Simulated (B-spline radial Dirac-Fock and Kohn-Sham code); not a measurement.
# Relativistic shifts of the levels of Am²⁺

System: americium as Am²⁺, configuration [Rn] 5f7.

Both columns are ΔSCF binding energies of the configuration average from an atomic code on a B-spline grid: non-relativistic Hartree-Fock with a point nucleus, and Dirac-Fock with a finite nucleus and the Coulomb interaction alone, averaged over the two j levels with weights 2j+1.

```csv
shell,Hartree-Fock (eV),Dirac-Fock (eV),shift (eV),shift (%)
1s,108012.9,125812.1,+17799.19,+16.48
2s,19004.1,23947.2,+4943.04,+26.01
2p,18380.5,20089.9,+1709.41,+9.30
3s,4903.1,6182.7,+1279.62,+26.10
3p,4596.8,5090.0,+493.23,+10.73
3d,4030.5,4001.5,-29.05,-0.72
4s,1298.5,1651.7,+353.19,+27.20
4p,1154.4,1285.4,+130.98,+11.35
4d,887.1,876.4,-10.67,-1.20
4f,514.3,472.6,-41.69,-8.11
5s,304.1,391.9,+87.80,+28.87
5p,245.2,273.6,+28.36,+11.56
5d,140.8,135.2,-5.57,-3.96
5f,26.01,19.09,-6.92,-26.61
6s,56.37,72.71,+16.34,+28.98
6p,38.13,41.99,+3.86,+10.12
```

Relativity binds 1s, 2s, 2p, 3s, 3p, 4s, 4p, 5s, 5p, 6s, 6p more strongly, among those listed most of all 6s in relative terms, and 3d, 4d, 4f, 5d, 5f more weakly, because the contracted s and p shells screen the nucleus better.

Values without a named source are computed, but for edge energies of neutral atoms, which are taken from tables.
